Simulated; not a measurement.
Results of a calculation; reference values are marked as such.
The astatine ion At3+, configuration [Xe] 4f14 5d9.75 6s2 6p2.25 (fractional occupations, a model configuration).

Code: a radial shooting solver on a logarithmic mesh with Libxc functionals. Model: scalar-relativistic Kohn-Sham, exchange-only B88, spin-polarised, spherical densities, finite nucleus; open shells are filled with parallel spins first (spin-orbit coupling, left out, can overturn this in heavy ions); Fermi nuclear charge, rms radius 5.5391 fm.

Energy parts (eV):
part                   energy
total              -621893.23
kinetic             710124.56
electron-nucleus  -1555485.20
Hartree             234531.05
exchange            -11063.64

Orbitals (lengths in bohr, moments of r in powers of bohr; <r^-3> diverges for s and p1/2):
orbital  occ.  eigenvalue (eV)      <r^2>   <1/r>  <r^-3>
1s up       1        -95896.90  0.0003253   107.2       -
1s down     1        -95896.84  0.0003253   107.2       -
2s up       1        -17412.46   0.004910   25.21       -
2s down     1        -17412.41   0.004910   25.21       -
2p up       3        -14821.01   0.004236   21.86   34180
2p down     3        -14820.94   0.004236   21.86   34180
3s up       1        -4271.660    0.03151   9.337       -
3s down     1        -4271.613    0.03151   9.337       -
3p up       3        -3536.069    0.03293   8.373    8039
3p down     3        -3536.016    0.03293   8.373    8039
3d up       5        -2818.265    0.02731   7.834   952.8
3d down     5        -2818.206    0.02731   7.834   952.8
4s up       1        -1029.252     0.1489   4.040       -
4s down     1        -1029.160     0.1489   4.040       -
4p up       3        -788.2299     0.1713   3.612    2019
4p down     3        -788.1365     0.1713   3.613    2019
4d up       5        -519.3601     0.1904   3.255   213.7
4d down     5        -519.2538     0.1903   3.255   213.7
4f up       7        -225.1910     0.2071   2.883   45.01
4f down     7        -225.0696     0.2069   2.884   45.03
5s up       1        -216.9355     0.6946   1.744       -
5s down     1        -216.5776     0.6942   1.744       -
5p up       3        -147.2561     0.8981   1.502   411.4
5p down     3        -146.8552     0.8957   1.503   412.0
5d up       5         -69.7496      1.422   1.177   31.34
5d down  4.75         -69.0855      1.398   1.185   31.74
6s up       1         -47.7125      3.819  0.6968       -
6s down     1         -45.5446      3.749  0.7076       -
6p up    2.25         -32.8230      5.657  0.5636   57.67
6p down     0         -30.2976      5.710  0.5655   58.83

The highest occupied level is 6p up at -32.823 eV. Spin moment in Bohr magnetons: 2.5.

Time and hardware: the run behind this needed 0.28 s of wall time on one thread (processor not recorded).
